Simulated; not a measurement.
Two structures of CH4BFOS, closed shell, reached by relaxing down either side of one saddle point (PBE0-D4/def2-TZVP). Energies are electronic, without zero-point energy. Program: an electronic-structure code. Basis: def2-TZVPP and def2-QZVPP. Cores are frozen in the correlated methods. Extrapolation: Hartree–Fock as exp(−7.88 √X), correlation as X^−2.97. First:

| atom | x (Å) | y (Å) | z (Å) |
| --- | --- | --- | --- |
| B1 | -0.0743 | 0.1945 | 1.0205 |
| S2 | -0.1682 | 1.6051 | 2.1552 |
| O3 | 0.0182 | 0.3705 | -0.3081 |
| C4 | 0.0932 | -0.7152 | -1.2178 |
| H5 | 1.0235 | -0.6319 | -1.7818 |
| F6 | -0.1010 | -1.0238 | 1.5643 |
| H7 | -0.1081 | 2.5259 | 1.1811 |
| H8 | -0.7483 | -0.6477 | -1.9090 |
| H9 | 0.0649 | -1.6774 | -0.7044 |

Second:

B1  (-0.572, -0.775, 0.393)
S2  (1.344, 1.768, 0.568)
O3  (-1.262, -0.266, -0.622)
C4  (-0.139, -1.246, -0.965)
H5  (0.229, 2.293, 0.037)
F6  (-0.637, -0.768, 1.700)
H7  (0.889, 1.919, 1.821)
H8  (0.670, -0.770, -1.510)
H9  (-0.521, -2.154, -1.422)
(Å)

Question: Which bonds change from the first to the second?

Answer: CH₄BFOS ([CH3][O][B]([F])[SH]) → CH₂BFO ([F][B]1[CH2][O]1) + H₂S; bonds formed: B1–C4, S2–H5; bonds broken: B1–S2, C4–H5.

Question: Give the saddle point's structure and its height above each. (An estimate is asked for; the value comes from the calculation.)

Answer: The calculation gives: 332.0 kJ/mol above the first and 95.0 kJ/mol above the second (CCSD(T) at an estimated basis limit (MP2 extrapolated from triple and quadruple zeta, plus CCSD(T) − MP2 in triple zeta)).
| atom | x (Å) | y (Å) | z (Å) |
| --- | --- | --- | --- |
| B1 | -0.1279 | -0.3638 | 0.7017 |
| S2 | 0.7412 | 1.4897 | 1.0790 |
| O3 | -1.2995 | -0.3496 | -0.0166 |
| C4 | -0.1630 | -0.6228 | -0.8776 |
| H5 | 0.9165 | 0.4560 | -0.0408 |
| F6 | 0.2529 | -1.1816 | 1.6916 |
| H7 | -0.1764 | 2.1406 | 0.3453 |
| H8 | -0.0603 | 0.0940 | -1.6917 |
| H9 | -0.0836 | -1.6626 | -1.1910 |

The T1 diagnostic stays at or below 0.014.

Labels in which every atom is bracketed show which atoms are joined, not bond orders.

For scale, one of the runs: CCSD(T)/def2-TZVPP, 222 basis functions (an equivalent command: `dft run in.yaml --threads 4`). Time: 90 s of wall clock on 4 CPU threads; the host was shared. Peak host memory: 3.6 GiB.
